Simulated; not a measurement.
CH6BF2N, singlet: at a first-order saddle point.

in.yaml

```yaml
crystal:
  periodic: [false, false, false]
  atoms:
    - {symbol: B, position_ang: [0.077794, -1.055614, 0.663078]}
    - {symbol: H, position_ang: [1.530304, -1.106758, 0.658573]}
    - {symbol: F, position_ang: [-0.308296, -1.877256, -0.332897]}
    - {symbol: F, position_ang: [-0.280434, -1.370962, 1.925218]}
    - {symbol: H, position_ang: [1.207018, -0.151947, 0.497743]}
    - {symbol: N, position_ang: [-0.000373, 0.454321, 0.351959]}
    - {symbol: C, position_ang: [-0.403527, 0.933812, -0.957762]}
    - {symbol: H, position_ang: [-0.320599, 1.016833, 1.128318]}
    - {symbol: H, position_ang: [-0.084544, 1.967181, -1.104257]}
    - {symbol: H, position_ang: [-1.485566, 0.872315, -1.104820]}
    - {symbol: H, position_ang: [0.068123, 0.318076, -1.725053]}
basis:
  gaussian: {orbitals: def2-TZVPP}
hamiltonian: {xc: {name: CAM-B3LYP}, dispersion: d4}
```

Run by:

```bash
dft run in.yaml --threads 4 --pin off --events-out ev --progress --plain --max-ram 9574MiB
```

Output of the program:

```
Functional definition: CAM-B3LYP
  name "CAM-B3LYP"
  cite "Yanai, Tew & Handy, Chem. Phys. Lett. 393, 51 (2004) doi:10.1016/j.cplett.2004.06.011"
  cite "Iikura, Tsuneda, Yanai & Hirao, J. Chem. Phys. 115, 3540 (2001) doi:10.1063/1.1383587"
  cite "Becke, Phys. Rev. A 38, 3098 (1988) doi:10.1103/PhysRevA.38.3098"
  cite "Lee, Yang & Parr, Phys. Rev. B 37, 785 (1988) doi:10.1103/PhysRevB.37.785"
  cite "Vosko, Wilk & Nusair, Can. J. Phys. 58, 1200 (1980) doi:10.1139/p80-159"
  parameter alpha = 0.19
  parameter beta = 0.46
  parameter omega = 0.33/bohr
  parameter ac = 0.81
  # Exact exchange under (alpha + beta erf(omega r))/r, Becke's under what is left of 1/r.
  exchange = (1 - alpha - beta)*b88_x + beta*b88_x_sr(omega) + alpha*exact_x + beta*exact_x_lr(omega)
  correlation = (1 - ac)*vwn5_c + ac*lyp_c
1170 factors; their error is unknown
309 factors; integrals over basis functions are off by at most 9.5e-6 eV
mean field evaluation 1: about -8731.2135 eV, gradient 6.2e1 eV
mean field evaluation 2: about -8729.5247 eV, gradient 7.0e1 eV
mean field evaluation 4: about -8737.6927 eV, gradient 2.1e0 eV
mean field evaluation 8: about -8737.6998 eV, gradient 3.7e-2 eV
mean field evaluation 16: about -8737.7078 eV, gradient 9.0e-5 eV
mean field -8737.70783437 eV, -321.1048402821 hartree, gradient 2.6e-5 eV, S^2 0.000000; 0 other end points of the search recorded, 0 dependent functions left out
reference -8737.70796135 eV, -321.1048449485 hartree; 21, 21 occupied and 218, 218 virtual orbitals, 1170 factors
Total energy: -8737.84586445 eV, -321.1099127938 hartree
```

The lines “mean field evaluation” count trial sets of orbitals through the whole run, from several starts and some on an approximate energy, so they need not fall steadily or lie above the final value.

The run took about 2.5 s on 4 CPU threads of an Arm Neoverse V1 (shared host).
